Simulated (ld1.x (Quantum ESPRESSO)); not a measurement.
## Pseudopotential generation for cerium (Ce): PAW, PBE, scalar-relativistic.

The input file (ld1.x (Quantum ESPRESSO) 7.5):

```
&input
   title='Ce', zed=58., rel=1, dft='PBE', iswitch=3,
   config='[Xe] 4f0.5 5d1.5 6s2 6p0',
   nld=4, rlderiv=3.20, eminld=-5.0, emaxld=5.0, deld=0.02
 /
 &inputp
   pseudotype=3, lpaw=.true., tm=.true., lloc=-1, rcloc=1.60,
   nlcc=.true., new_core_ps=.true.,
   which_augfun='BESSEL', rmatch_augfun=1.45,
   file_pseudopw='Ce.UPF', file_wfcaegen='ae.wfc', file_wfcncgen='nc.wfc', file_beta='beta', file_chi='chi', file_wfcusgen='us.wfc'
 /
8
5S  1  0   2.00   0.00  2.50  2.65  0.0
6S  2  0   2.00   0.00  2.50  2.65  0.0
5P  2  1   6.00   0.00  2.25  2.95  0.0
6P  3  1   0.00   0.00  2.25  2.95  0.0
5D  3  2   1.50   0.00  2.50  2.75  0.0
5D  3  2   0.00   0.85  2.50  2.75  0.0
4F  4  3   0.50   0.00  1.30  1.70  0.0
4F  4  3   0.00  -0.15  1.30  1.70  0.0
 &test
   configts(1)='4f0.5 5s2 5p6 5d1.5 6s2 6p0'
 /
```

Command:

```bash
ld1.x < Ce.in > Ce.out
```

The program printed (shortened: banner, matrices, multipoles, cross overlaps and the repeated all-electron block are left out):

```
[... start of the log left out ...]
     s(4D/4D) =  1.000000  <r> =   0.7411  <r2> =    0.6364  r(max) =   0.6551
     s(4F/4F) =  1.000000  <r> =   1.0464  <r2> =    1.4207  r(max) =   0.6974
     s(5D/5D) =  1.000000  <r> =   2.7990  <r2> =    9.4206  r(max) =   2.0950
     s(6S/6S) =  1.000000  <r> =   4.2530  <r2> =   20.4845  r(max) =   3.6769
     s(6P/6P) =  1.000000  <r> =   5.8006  <r2> =   38.6408  r(max) =   4.7806

     ------------------------ End of All-electron run ------------------------

     --------------------- Generating PAW atomic setup --------------------

      Generating local potential from pseudized AE potential:
      Matching radius rcloc =   1.6000

      Local pseudo, rcloc= 1.591 Estimated cut-off energy=     9.77 Ry

      Computing core charge for nlcc:

       r > 1.09 : true rho core
      Core charge pseudized with two Bessel functions
      Integrated core pseudo-charge :  21.70
      Wfc-us  5S rcutus= 2.624  Estimated cut-off energy=     8.25 Ry
      Wfc-us  6S rcutus= 2.624  Estimated cut-off energy=    16.74 Ry
      Wfc-us  5P rcutus= 2.973  Estimated cut-off energy=     9.86 Ry
      Wfc-us  6P rcutus= 2.973  Estimated cut-off energy=    18.39 Ry
      Wfc-us  5D rcutus= 2.758  Estimated cut-off energy=    15.01 Ry
      Wfc-us  5D rcutus= 2.758  Estimated cut-off energy=    21.85 Ry
      Wfc-us  4F rcutus= 1.715  Estimated cut-off energy=    54.29 Ry
      Wfc-us  4F rcutus= 1.715  Estimated cut-off energy=    63.64 Ry
           3        1256        1255   100.94309976776991

 %%%%%%%%%%%%%%%%%%%%%%%%%%%%%%%%%%%%%%%%%%%%%%%%%%%%%%%%%%%%%%%%%%%%%%%%%%%%%%
     Error in routine compute_chi (1):
     n is too large
 %%%%%%%%%%%%%%%%%%%%%%%%%%%%%%%%%%%%%%%%%%%%%%%%%%%%%%%%%%%%%%%%%%%%%%%%%%%%%%

     stopping ...
```

The run stopped because near the origin the numerical χ = (ε − T − V_loc)φ did not join its small-r series within 0.05 bohr.

The run took about 0.12 s on one core of a shared server CPU.
